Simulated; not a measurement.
Results of a calculation; reference values are marked as such.
All-electron atom: Ru IV in [Kr] 4d(up 4.25, down 0.75) (fractional occupations, a model configuration).

Code: a radial shooting solver on a logarithmic mesh with Libxc functionals. Model: scalar-relativistic Kohn-Sham, r2SCAN, spin-polarised, spherical densities, finite nucleus; meta-GGA in the generalised Kohn-Sham scheme; Fermi nuclear charge, rms radius 4.4809 fm.

Energy parts (hartree):
total: -4529.37012
kinetic: 4684.01277
electron-nucleus: -10873.55709
Hartree: 1793.09331
exchange-correlation: -132.91911

Orbitals (lengths in bohr, moments of r in powers of bohr; r(max) is where P^2 peaks):
orbital	occ.	eigenvalue (hartree)	r(max)	<r>
1s down	1	-809.1667	0.02172	0.03344
1s up	1	-809.1659	0.02172	0.03344
2s up	1	-117.9503	0.1228	0.1456
2s down	1	-117.9198	0.1228	0.1456
2p up	3	-105.6727	0.09827	0.1270
2p down	3	-105.6505	0.09826	0.1270
3s up	1	-22.04705	0.3609	0.4016
3s down	1	-22.03884	0.3611	0.4017
3p up	3	-17.97835	0.3545	0.4023
3p down	3	-17.96691	0.3546	0.4023
3d up	5	-11.45446	0.3017	0.3840
3d down	5	-11.43081	0.3020	0.3840
4s up	1	-4.21366	0.9165	1.016
4s down	1	-4.08802	0.9109	1.011
4p up	3	-3.07337	0.9817	1.113
4p down	3	-2.93787	0.9760	1.108
4d up	4.25	-1.42826	1.168	1.424
4d down	0.75	-1.28596	1.163	1.441

The highest occupied level is 4d down at -34.993 eV. Spin moment in Bohr magnetons: 3.5. The electron density at the nucleus is 1.124e+05 e/bohr^3 (large components only). Summed over all electrons, <r^2> = 26.13 bohr^2, which gives a Langevin (diamagnetic) susceptibility term of -20.7 x 10^-6 cm^3/mol. The spin density at the nucleus is -3.827 e/bohr^3 (1s 0.015, 2s -1.663, 3s 1.427, 4s -3.607). The density falls to 0.001 e/bohr^3 at r = 3.19 bohr.

Cost: the run behind this took 0.23 s (wall time) on one thread (processor not recorded).
